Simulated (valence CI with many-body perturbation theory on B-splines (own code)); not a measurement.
## A CI+MBPT run for Og CV

Calculated by configuration interaction combined with many-body perturbation theory (CI+MBPT): four valence electrons over a frozen Dirac-Fock core [Ne], a basis of 11 s, 11 p, 10 d, 8 f, 5 g, 2 h functions for each j, with the one-electron correlation potential Σ1 (screened to all orders), the two-electron term Σ2, the three-electron term Σ3, Breit, model QED; selected single and double excitations, second order for the rest, scaled by the run's own slope (own B-spline code, finite nucleus).

Command, and the settings that its task file holds:

```sh
python run_cv.py task.json out
```

```
atom Og  Z=118  mass_number=295  rms_radius_fm=6.1352
core [Ne]
valence 3s2 3p2
avg = 1
basis = M
breit = 1
cap = 32000
capref = 2000
cscale = 1
de = 0.0
dress = 0
eps = 2e-08
extrap = 1
h = 0.27
hh = 1
l2 = 3
lcore = 6
maxit = 60
n2 = 5
natural = 1
nlev = 150
nno = [5, 5, 5, 4, 2, 1]
nroot = 36
nsp = [6, 6, 5, 4, 3, 1]
pt2 = 1
qed = 1
rpa = 1
s1 = 1
s2 = 1
s3 = 1
screen = 1
tol = 2e-05
whole = 1
```

It took 2.1 min on 1 thread of Arm Neoverse V1, on a shared host.

Log. The first blocks belong to the next ion, which gives the ionisation energy. Fields: 2J, parity (1 odd), roots, reference size, generating configurations, candidates as configurations/state functions, variational space P, stored matrix elements, Davidson steps; e2 is the range of second-order energies in hartree. The first line gives the box (bohr), its intervals, the orbitals and the steps of their self-consistent field. Window is the range of levels sought, series limit the energy at which the first omitted orbital would enter, core excitation an estimate of the first excitation out of the core, left out the lowest levels not solved, and shifts from estimates the range by which levels moved from their first estimate, all in cm⁻¹.

```
rmax 1.8 intervals 54 orbitals 83 references ['3s2 3p2', '3s2 3p 3d', '3s 3p3', '3s2 3d2', '3s 3p2 3d'] scf 2 t 0.9
2J=1 par=1 roots 2 ref 37 generators 2 cand 3183/4630 P 2095/3165 nnz 1.9e+06 it 5
2J=1 par=1 roots 2 ref 37 generators 2 cand 1118/1502 P 2433/3702 nnz 2.6e+06 it 4
   second order: generators 5 cand 2063/2971 e2 -0.00001 -0.00000
reference levels 1212, estimated 615, window 105544430 1/cm; series limit 156722681, core excitation 159432047
2J=0 par=0 roots 15 ref 59 generators 15 cand 19945/33994 P 4276/6400 nnz 2.6e+06 it 5
2J=0 par=0 roots 15 ref 59 generators 19 cand 17482/30172 P 15150/24976 nnz 3e+07 it 7
   second order: generators 33 cand 20727/37105 e2 -0.00002 -0.00000
2J=2 par=0 roots 22 ref 127 generators 16 cand 28461/107495 P 2463/7232 nnz 5e+06 it 5
2J=2 par=0 roots 22 ref 127 generators 22 cand 32207/126180 P 9011/31996 nnz 5.8e+07 it 8
   second order: generators 31 cand 35594/148805 e2 -0.00164 -0.00041
2J=4 par=0 roots 29 ref 160 generators 22 cand 33472/181172 P 2345/7274 nnz 5.2e+06 it 5
2J=4 par=0 roots 29 ref 160 generators 28 cand 32774/179097 P 8109/32000 nnz 5.9e+07 it 8
   second order: generators 48 cand 54795/350172 e2 -0.00409 -0.00111
2J=4 par=1 roots 29 ref 174 generators 23 cand 33412/180849 P 2147/7289 nnz 5.5e+06 it 5
2J=4 par=1 roots 29 ref 174 generators 25 cand 34363/194814 P 7703/31990 nnz 6.2e+07 it 7
   second order: generators 37 cand 46773/291826 e2 -0.00644 -0.00106
2J=2 par=1 roots 27 ref 147 generators 21 cand 29999/114402 P 2648/7259 nnz 4.8e+06 it 6
2J=2 par=1 roots 27 ref 147 generators 23 cand 29302/112330 P 9513/31997 nnz 5.6e+07 it 8
   second order: generators 40 cand 39238/174416 e2 -0.00353 -0.00058
2J=6 par=1 roots 21 ref 141 generators 17 cand 30819/190603 P 2135/7057 nnz 5.1e+06 it 6
2J=6 par=1 roots 21 ref 141 generators 18 cand 30176/188587 P 7564/31990 nnz 6.2e+07 it 8
   second order: generators 28 cand 33754/272230 e2 -0.00469 -0.00153
2J=6 par=0 roots 18 ref 116 generators 13 cand 29281/179275 P 1970/7022 nnz 5.3e+06 it 4
2J=6 par=0 roots 18 ref 116 generators 17 cand 31783/206592 P 6982/31996 nnz 6.5e+07 it 5
   second order: generators 26 cand 39737/296585 e2 -0.00288 -0.00124
2J=0 par=1 roots 11 ref 56 generators 13 cand 19850/33659 P 4210/6399 nnz 2.7e+06 it 5
2J=0 par=1 roots 11 ref 56 generators 15 cand 18565/31717 P 15016/25611 nnz 3.3e+07 it 5
   second order: generators 22 cand 11280/18109 e2 -0.00005 -0.00000
2J=8 par=0 roots 13 ref 69 generators 12 cand 24172/146013 P 2182/6397 nnz 4.2e+06 it 5
...
2J=10 par=0 roots 3 ref 25 generators 6 cand 16158/95609 P 6544/31994 nnz 8.6e+07 it 5
   second order: generators 7 cand 11664/70009 e2 -0.00050 -0.00015
2J=10 par=1 roots 3 ref 36 generators 4 cand 16092/95569 P 2185/6390 nnz 4.1e+06 it 4
2J=10 par=1 roots 3 ref 36 generators 5 cand 14793/91710 P 7009/31998 nnz 7.8e+07 it 5
   second order: generators 8 cand 11199/70158 e2 -0.00052 -0.00015
2J=12 par=1 roots 1 ref 11 generators 2 cand 8498/51360 P 2182/6400 nnz 5e+06 it 4
2J=12 par=1 roots 1 ref 11 generators 2 cand 7400/47471 P 4470/19244 nnz 4.3e+07 it 4
   second order: generators 3 cand 11109/71737 e2 -0.00009 -0.00009
left out: unestimated 118146704, estimated 111022390, shifts from estimates -29 to 140
operators 0.9
```

The Davidson iterations converged.

No measured spectrum was set against this ion. As an estimate, large intervals hold to a few tenths of a per cent, small ones and those within an open d or f shell to about a per cent. Among the levels kept, up to 900 cm⁻¹ of a level comes from second order outside the variational space, and about a tenth of that is noise between levels of different J, which matters for small intervals. The start configuration was taken from a lighter ion of the sequence.

```
Valence energy                            : -3391.43 hartree
Ionisation energy                         : 22517 eV
Reference configurations for the orbitals : 3s2 3p2, 3s2 3p 3d, 3s 3p3, 3s2 3d2, 3s 3p2 3d
Radial orbitals                           : 83
Box radius                                : 1.795 bohr
Largest variational space                 : 32000
Lowest levels                             : (3s^2 3p1/2^2) J=0 0.00, (3s^2 3p1/2 3p3/2) J=1 299.38, (3s^2 3p1/2 3p3/2) J=2 300.30, (3s 3p1/2^2 3p3/2) J=2 323.43, (3s 3p1/2^2 3p3/2) J=1 326.62, (3s^2 3p1/2 3d3/2) J=2 328.58, (3s^2 3p1/2 3d3/2) J=1 335.75, (3s 3p1/2^2 3d3/2) J=1 353.45, (3s 3p1/2^2 3d3/2) J=2 354.58, (3s^2 3p1/2 3d5/2) J=2 382.20, (3s^2 3p1/2 3d5/2) J=3 382.62, (3s 3p1/2^2 3d5/2) J=3 406.34, (3s 3p1/2^2 3d5/2) J=2 408.54, (3s^2 3p3/2^2) J=2 601.39 Ry
```

Levels are named by their leading jj configuration (3d3/2^4 stands for four electrons in 3d with j = 3/2), which in mixed levels can hold well under half, so a name can repeat and another be missing.
